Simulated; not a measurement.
Nudged elastic band run: CH4GeO4

The input (input.yaml):

```yaml
crystal:
  periodic: [false, false, false]
  atoms:
    - { symbol: O, position_ang: [0.247276, -2.271909, -0.44982] }
    - { symbol: C, position_ang: [1.094477, -1.594598, 0.064983] }
    - { symbol: O, position_ang: [1.009041, -0.283023, 0.232501] }
    - { symbol: Ge, position_ang: [-0.515714, 0.518349, -0.405913] }
    - { symbol: O, position_ang: [-1.880469, 0.183308, 0.639467] }
    - { symbol: O, position_ang: [-0.060098, 2.207614, -0.203953] }
    - { symbol: H, position_ang: [2.054419, -1.991683, 0.460255] }
    - { symbol: H, position_ang: [-0.829161, 0.12007, -1.836096] }
    - { symbol: H, position_ang: [-1.891063, 0.75683, 1.414949] }
    - { symbol: H, position_ang: [0.854292, 2.303942, 0.086527] }
basis:
  gaussian: { orbitals: def2-SVP }
hamiltonian:
  xc: pbe0
neb:
  order_check: false
  images: 7
  f_tol: 0.05
  max_iterations: 60
  final_atoms:
    - { symbol: O, position_ang: [0.89225707, -0.60015884, 1.30911157] }
    - { symbol: C, position_ang: [1.05417368, -1.24083772, 0.29300808] }
    - { symbol: O, position_ang: [0.47332483, -0.96884727, -0.84859807] }
    - { symbol: Ge, position_ang: [-0.63435352, 0.51718611, -0.74819831] }
    - { symbol: O, position_ang: [-1.8941446, 0.13546145, 0.41001499] }
    - { symbol: O, position_ang: [0.3817083, 1.87925185, -0.31634612] }
    - { symbol: H, position_ang: [1.7177997, -2.12850685, 0.23420879] }
    - { symbol: H, position_ang: [-1.22042432, 0.70311874, -2.13342661] }
    - { symbol: H, position_ang: [-1.50690613, -0.06093884, 1.27369172] }
    - { symbol: H, position_ang: [0.81956499, 1.71317136, 0.52943397] }
  initial_path:
    images:
      - { positions_ang: [[0.247276, -2.271909, -0.44982], [1.094477, -1.594598, 0.064983], [1.009041, -0.283023, 0.232501], [-0.515714, 0.518349, -0.405913], [-1.880469, 0.183308, 0.639467], [-0.060098, 2.207614, -0.203953], [2.054419, -1.991683, 0.460255], [-0.829161, 0.12007, -1.836096], [-1.891063, 0.75683, 1.414949], [0.854292, 2.303942, 0.086527]] }
      - { positions_ang: [[0.52545518, -2.15290164, -0.6461498], [1.13396185, -1.60861971, 0.04632582], [0.85912266, -0.38594922, 0.31704377], [-0.53586784, 0.49531034, -0.37693321], [-1.9347894, 0.33146364, 0.65832655], [0.00545114, 2.14950145, -0.31564798], [2.00745015, -2.06962926, 0.50463325], [-0.89471276, 0.03746518, -1.78337241], [-1.84590985, 0.84883681, 1.46804236], [0.76283887, 2.30342241, 0.13063164]] }
      - { positions_ang: [[0.80363436, -2.03389428, -0.8424796], [1.1734467, -1.62264142, 0.02766864], [0.70920431, -0.48887545, 0.40158653], [-0.55602168, 0.47227167, -0.34795341], [-1.98910981, 0.47961929, 0.67718611], [0.07100028, 2.0913889, -0.42734296], [1.9604813, -2.14757551, 0.54901149], [-0.96026451, -0.04513964, -1.73064881], [-1.80075669, 0.94084361, 1.52113572], [0.67138575, 2.30290282, 0.17473629]] }
      - { positions_ang: [[1.08181353, -1.91488692, -1.0388094], [1.21293155, -1.63666313, 0.00901146], [0.55928597, -0.59180167, 0.4861293], [-0.57617551, 0.44923301, -0.31897362], [-2.04343021, 0.62777493, 0.69604566], [0.13654942, 2.03327636, -0.53903794], [1.91351245, -2.22552177, 0.59338974], [-1.02581627, -0.12774446, -1.67792522], [-1.75560354, 1.03285042, 1.57422908], [0.57993262, 2.30238323, 0.21884093]] }
      - { positions_ang: [[1.35999271, -1.79587957, -1.2351392], [1.2524164, -1.65068484, -0.00964571], [0.40936762, -0.69472789, 0.57067207], [-0.59632935, 0.42619434, -0.28999382], [-2.09775061, 0.77593058, 0.71490521], [0.20209856, 1.97516381, -0.65073292], [1.8665436, -2.30346802, 0.63776798], [-1.09136803, -0.21034928, -1.62520163], [-1.71045039, 1.12485723, 1.62732244], [0.48847949, 2.30186364, 0.26294557]] }
      - { positions_ang: [[1.2430588, -1.49694939, -0.59907651], [1.20285572, -1.54822306, 0.06601773], [0.42535692, -0.76325774, 0.21585453], [-0.60583539, 0.44894228, -0.40454494], [-2.04684911, 0.6158133, 0.63868266], [0.247001, 1.95118582, -0.56713622], [1.82935762, -2.25972773, 0.53687818], [-1.1236321, 0.01801773, -1.75225787], [-1.65956432, 0.82840821, 1.53891476], [0.57125087, 2.15469057, 0.32956767]] }
      - { positions_ang: [[1.12612489, -1.1980192, 0.03698618], [1.15329504, -1.44576128, 0.14168118], [0.44134622, -0.83178758, -0.138963], [-0.61534143, 0.47169023, -0.51909607], [-1.99594761, 0.45569602, 0.5624601], [0.29190343, 1.92720783, -0.48353952], [1.79217165, -2.21598743, 0.43598839], [-1.15589618, 0.24638473, -1.87931412], [-1.60867826, 0.53195919, 1.45050708], [0.65402224, 2.0075175, 0.39618977]] }
      - { positions_ang: [[1.00919098, -0.89908902, 0.67304887], [1.10373436, -1.3432995, 0.21734463], [0.45733553, -0.90031742, -0.49378054], [-0.62484748, 0.49443817, -0.63364719], [-1.94504611, 0.29557874, 0.48623755], [0.33680587, 1.90322984, -0.39994282], [1.75498567, -2.17224714, 0.33509859], [-1.18816025, 0.47475173, -2.00637037], [-1.5577922, 0.23551018, 1.3620994], [0.73679362, 1.86034443, 0.46281187]] }
      - { positions_ang: [[0.89225707, -0.60015884, 1.30911157], [1.05417368, -1.24083772, 0.29300808], [0.47332483, -0.96884727, -0.84859807], [-0.63435352, 0.51718611, -0.74819831], [-1.8941446, 0.13546145, 0.41001499], [0.3817083, 1.87925185, -0.31634612], [1.7177997, -2.12850685, 0.23420879], [-1.22042432, 0.70311874, -2.13342661], [-1.50690613, -0.06093884, 1.27369172], [0.81956499, 1.71317136, 0.52943397]] }
```

Run as:

```bash
$ dft run input.yaml --threads 2 --pin off --max-ram 3072MiB --backend cpu --events-out ev --progress --plain --runs-dir out
```

Output, in part (warnings, iteration lines):

```
NEB end point (image 0): max|allowed force component| = 2.690e-3 eV/Å (the criterion of neb.relax_end_points is 1.000e-2)
NEB end point (image 8): max|allowed force component| = 1.305e-2 eV/Å (the criterion of neb.relax_end_points is 1.000e-2)
NEB iter   1: max|band force component| = 4.946e3 eV/Å  barrier→ = 772.4595 eV  barrier← = 772.6486 eV  Δτ_max = 0.1999 Å  (289 SCF iters)
NEB iter   2: max|band force component| = 4.116e2 eV/Å  barrier→ = 110.2981 eV  barrier← = 110.4872 eV  Δτ_max = 0.1974 Å  (268 SCF iters)
NEB iter   3: max|band force component| = 3.306e2 eV/Å  barrier→ = 63.2811 eV  barrier← = 63.4702 eV  Δτ_max = 0.1954 Å  (241 SCF iters)
NEB iter   4: max|band force component| = 2.489e2 eV/Å  barrier→ = 44.5916 eV  barrier← = 44.7808 eV  Δτ_max = 0.2000 Å  (233 SCF iters)
NEB iter   5: max|band force component| = 1.267e2 eV/Å  barrier→ = 23.0929 eV  barrier← = 23.2820 eV  Δτ_max = 0.2000 Å  (246 SCF iters)
NEB iter   6: max|band force component| = 6.192e1 eV/Å  barrier→ = 13.8291 eV  barrier← = 14.0183 eV  Δτ_max = 0.2000 Å  (244 SCF iters)
NEB iter   7: max|band force component| = 5.544e1 eV/Å  barrier→ = 16.2402 eV  barrier← = 16.4293 eV  Δτ_max = 0.1013 Å  (239 SCF iters)
NEB iter   8: max|band force component| = 3.900e1 eV/Å  barrier→ = 12.0142 eV  barrier← = 12.2033 eV  Δτ_max = 0.1015 Å  (222 SCF iters)
NEB iter   9: max|band force component| = 1.867e1 eV/Å  barrier→ = 8.8861 eV  barrier← = 9.0753 eV  Δτ_max = 0.2000 Å  (230 SCF iters)
NEB iter  10: max|band force component| = 7.843e0 eV/Å  barrier→ = 7.6513 eV  barrier← = 7.8404 eV  Δτ_max = 0.1993 Å  (249 SCF iters)
NEB iter  11: max|band force component| = 1.170e1 eV/Å  barrier→ = 8.6739 eV  barrier← = 8.8631 eV  Δτ_max = 0.1004 Å  (240 SCF iters)
NEB iter  12: max|band force component| = 3.742e0 eV/Å  barrier→ = 6.8326 eV  barrier← = 7.0217 eV  Δτ_max = 0.2000 Å  (219 SCF iters)
NEB iter  13: max|band force component| = 3.822e0 eV/Å  barrier→ = 6.4988 eV  barrier← = 6.6879 eV  Δτ_max = 0.1018 Å  (248 SCF iters)
NEB iter  14: max|band force component| = 2.956e0 eV/Å  barrier→ = 6.3464 eV  barrier← = 6.5356 eV  Δτ_max = 0.1983 Å  (221 SCF iters)
NEB iter  15: max|band force component| = 2.322e0 eV/Å  barrier→ = 6.5306 eV  barrier← = 6.7198 eV  Δτ_max = 0.2000 Å  (239 SCF iters)
NEB iter  16: max|band force component| = 2.587e0 eV/Å  barrier→ = 6.2478 eV  barrier← = 6.4370 eV  Δτ_max = 0.2000 Å  (234 SCF iters)
NEB iter  17: max|band force component| = 3.287e0 eV/Å  barrier→ = 6.1461 eV  barrier← = 6.3352 eV  Δτ_max = 0.2000 Å  (237 SCF iters)
NEB iter  18: max|band force component| = 3.831e0 eV/Å  barrier→ = 6.0564 eV  barrier← = 6.2455 eV  Δτ_max = 0.2000 Å  (234 SCF iters)
NEB iter  19: max|band force component| = 4.023e0 eV/Å  barrier→ = 5.9574 eV  barrier← = 6.1466 eV  Δτ_max = 0.1986 Å  (241 SCF iters)
NEB iter  20: max|band force component| = 3.906e0 eV/Å  barrier→ = 5.8528 eV  barrier← = 6.0419 eV  Δτ_max = 0.2000 Å  (232 SCF iters)
NEB iter  21: max|band force component| = 3.742e0 eV/Å  barrier→ = 5.8344 eV  barrier← = 6.0235 eV  Δτ_max = 0.2000 Å  (232 SCF iters)
NEB iter  22: max|band force component| = 3.754e0 eV/Å  barrier→ = 6.0636 eV  barrier← = 6.2528 eV  Δτ_max = 0.1970 Å  (224 SCF iters)
NEB iter  23: max|band force component| = 3.352e0 eV/Å  barrier→ = 6.8364 eV  barrier← = 7.0255 eV  Δτ_max = 0.1975 Å  (225 SCF iters)
NEB iter  24: max|band force component| = 2.633e0 eV/Å  barrier→ = 7.0739 eV  barrier← = 7.2630 eV  Δτ_max = 0.2000 Å  (229 SCF iters)
NEB iter  25: max|band force component| = 2.193e0 eV/Å  barrier→ = 6.4532 eV  barrier← = 6.6424 eV  Δτ_max = 0.2000 Å  (232 SCF iters)
NEB iter  26: max|band force component| = 2.679e0 eV/Å  barrier→ = 6.1338 eV  barrier← = 6.3229 eV  Δτ_max = 0.1002 Å  (233 SCF iters)
NEB iter  27: max|band force component| = 1.612e0 eV/Å  barrier→ = 6.0717 eV  barrier← = 6.2608 eV  Δτ_max = 0.1006 Å  (220 SCF iters)
NEB iter  28: max|band force component| = 1.265e0 eV/Å  barrier→ = 6.1505 eV  barrier← = 6.3397 eV  Δτ_max = 0.0996 Å  (217 SCF iters)
NEB iter  29: max|band force component| = 1.223e0 eV/Å  barrier→ = 6.2150 eV  barrier← = 6.4041 eV  Δτ_max = 0.1000 Å  (221 SCF iters)
NEB iter  30: max|band force component| = 8.848e-1 eV/Å  barrier→ = 6.2855 eV  barrier← = 6.4746 eV  Δτ_max = 0.2000 Å  (220 SCF iters)
NEB iter  31: max|band force component| = 1.030e0 eV/Å  barrier→ = 6.4969 eV  barrier← = 6.6860 eV  Δτ_max = 0.0998 Å  (227 SCF iters)
NEB iter  32: max|band force component| = 1.033e0 eV/Å  barrier→ = 6.5748 eV  barrier← = 6.7639 eV  Δτ_max = 0.1003 Å  (218 SCF iters)
NEB iter  33: max|band force component| = 2.407e0 eV/Å  barrier→ = 6.5733 eV  barrier← = 6.7624 eV  Δτ_max = 0.0504 Å  (216 SCF iters)
NEB iter  34: max|band force component| = 1.009e0 eV/Å  barrier→ = 6.6006 eV  barrier← = 6.7897 eV  Δτ_max = 0.1000 Å  (222 SCF iters)
NEB iter  35: max|band force component| = 1.115e0 eV/Å  barrier→ = 6.8207 eV  barrier← = 7.0099 eV  Δτ_max = 0.0502 Å  (221 SCF iters)
NEB iter  36: max|band force component| = 9.604e-1 eV/Å  barrier→ = 6.8405 eV  barrier← = 7.0296 eV  Δτ_max = 0.0250 Å  (219 SCF iters)
NEB iter  37: max|band force component| = 1.033e0 eV/Å  barrier→ = 6.8268 eV  barrier← = 7.0160 eV  Δτ_max = 0.0502 Å  (220 SCF iters)
NEB iter  38: max|band force component| = 1.167e0 eV/Å  barrier→ = 6.8531 eV  barrier← = 7.0423 eV  Δτ_max = 0.1011 Å  (220 SCF iters)
NEB iter  39: max|band force component| = 1.521e0 eV/Å  barrier→ = 6.9573 eV  barrier← = 7.1465 eV  Δτ_max = 0.2000 Å  (226 SCF iters)
NEB iter  40: max|band force component| = 2.351e0 eV/Å  barrier→ = 7.3382 eV  barrier← = 7.5273 eV  Δτ_max = 0.2000 Å  (228 SCF iters)
NEB iter  41: max|band force component| = 2.594e0 eV/Å  barrier→ = 7.3946 eV  barrier← = 7.5837 eV  Δτ_max = 0.2000 Å  (223 SCF iters)
NEB iter  42: max|band force component| = 3.007e0 eV/Å  barrier→ = 7.3312 eV  barrier← = 7.5204 eV  Δτ_max = 0.2000 Å  (223 SCF iters)
NEB iter  43: max|band force component| = 4.276e0 eV/Å  barrier→ = 7.2739 eV  barrier← = 7.4631 eV  Δτ_max = 0.1030 Å  (235 SCF iters)
NEB iter  44: max|band force component| = 3.072e0 eV/Å  barrier→ = 7.3531 eV  barrier← = 7.5423 eV  Δτ_max = 0.2000 Å  (225 SCF iters)
NEB iter  45: max|band force component| = 3.389e0 eV/Å  barrier→ = 7.4899 eV  barrier← = 7.6790 eV  Δτ_max = 0.1988 Å  (234 SCF iters)
NEB iter  46: max|band force component| = 3.694e0 eV/Å  barrier→ = 7.1063 eV  barrier← = 7.2954 eV  Δτ_max = 0.2000 Å  (242 SCF iters)
NEB iter  47: max|band force component| = 4.187e0 eV/Å  barrier→ = 6.8928 eV  barrier← = 7.0819 eV  Δτ_max = 0.2000 Å  (241 SCF iters)
NEB iter  48: max|band force component| = 4.015e0 eV/Å  barrier→ = 6.7106 eV  barrier← = 6.8997 eV  Δτ_max = 0.1990 Å  (235 SCF iters)
NEB iter  49: max|band force component| = 3.757e0 eV/Å  barrier→ = 6.8675 eV  barrier← = 7.0567 eV  Δτ_max = 0.1981 Å  (238 SCF iters)
NEB iter  50: max|band force component| = 3.544e0 eV/Å  barrier→ = 7.0944 eV  barrier← = 7.2836 eV  Δτ_max = 0.2000 Å  (239 SCF iters)
NEB iter  51: max|band force component| = 3.317e0 eV/Å  barrier→ = 7.1803 eV  barrier← = 7.3694 eV  Δτ_max = 0.2000 Å  (235 SCF iters)
NEB iter  52: max|band force component| = 3.698e0 eV/Å  barrier→ = 7.0888 eV  barrier← = 7.2780 eV  Δτ_max = 0.1007 Å  (243 SCF iters)
NEB iter  53: max|band force component| = 2.425e0 eV/Å  barrier→ = 6.8924 eV  barrier← = 7.0816 eV  Δτ_max = 0.1996 Å  (219 SCF iters)
NEB iter  54: max|band force component| = 2.008e0 eV/Å  barrier→ = 6.4820 eV  barrier← = 6.6711 eV  Δτ_max = 0.1961 Å  (225 SCF iters)
NEB iter  55: max|band force component| = 1.485e0 eV/Å  barrier→ = 6.3365 eV  barrier← = 6.5256 eV  Δτ_max = 0.1950 Å  (222 SCF iters)
NEB iter  56: max|band force component| = 1.663e0 eV/Å  barrier→ = 6.3310 eV  barrier← = 6.5201 eV  Δτ_max = 0.1976 Å  (224 SCF iters)
NEB iter  57: max|band force component| = 3.143e0 eV/Å  barrier→ = 6.2608 eV  barrier← = 6.4499 eV  Δτ_max = 0.1002 Å  (227 SCF iters)
NEB iter  58: max|band force component| = 1.656e0 eV/Å  barrier→ = 6.1697 eV  barrier← = 6.3589 eV  Δτ_max = 0.2000 Å  (217 SCF iters)
NEB iter  59: max|band force component| = 1.924e0 eV/Å  barrier→ = 6.1324 eV  barrier← = 6.3215 eV  Δτ_max = 0.1007 Å  (240 SCF iters)
NEB iter  60: max|band force component| = 1.553e0 eV/Å  barrier→ = 6.1460 eV  barrier← = 6.3352 eV  Δτ_max = 0.1006 Å  (219 SCF iters)
Error: NEB band did not converge after 60 iterations: max|band force component| = 1.55e0 eV/Å (threshold 5.0e-2); raise `neb.max_iterations` in a new run, which can start from the last band evaluated (`neb.initial_path`, with `crystal.atoms` and `neb.final_atoms` set to its first and last images), …
```

The run ended unconverged. The band didn't meet its force threshold, so its energies are provisional: the largest band force was still 1.55 eV/Å, and over the last iterations the top moved between 6.13 and 6.17 eV. Neighbouring images lie up to 2.5 Å apart, so the band is torn or far too coarse. Inner images lie below an end point, which means an intermediate or an end that isn't the lowest structure nearby.

Final band (atoms are numbered from 1 in the order of the input):

```json
{"image": "0", "path coordinate (Å)": "0.00", "energy (eV)": "0.00", "dihedral C2–O3–Ge4–O5 (°)": "75"}
{"image": "1", "path coordinate (Å)": "1.99", "energy (eV)": "0.03", "dihedral C2–O3–Ge4–O5 (°)": "146"}
{"image": "2", "path coordinate (Å)": "3.97", "energy (eV)": "-0.04", "dihedral C2–O3–Ge4–O5 (°)": "-159"}
{"image": "3", "path coordinate (Å)": "5.93", "energy (eV)": "-0.07", "dihedral C2–O3–Ge4–O5 (°)": "-78"}
{"image": "4", "path coordinate (Å)": "7.89", "energy (eV)": "0.09", "dihedral C2–O3–Ge4–O5 (°)": "-35"}
{"image": "5", "path coordinate (Å)": "9.86", "energy (eV)": "0.45", "dihedral C2–O3–Ge4–O5 (°)": "111"}
{"image": "6", "path coordinate (Å)": "11.94", "energy (eV)": "6.15", "dihedral C2–O3–Ge4–O5 (°)": "-179"}
{"image": "7", "path coordinate (Å)": "14.44", "energy (eV)": "0.31", "dihedral C2–O3–Ge4–O5 (°)": "-79"}
{"image": "8", "path coordinate (Å)": "16.98", "energy (eV)": "-0.19", "dihedral C2–O3–Ge4–O5 (°)": "-62"}
```

The run took 28 min on 2 threads of Arm Neoverse V1, with other jobs on the host, peak memory 0.33 GiB.
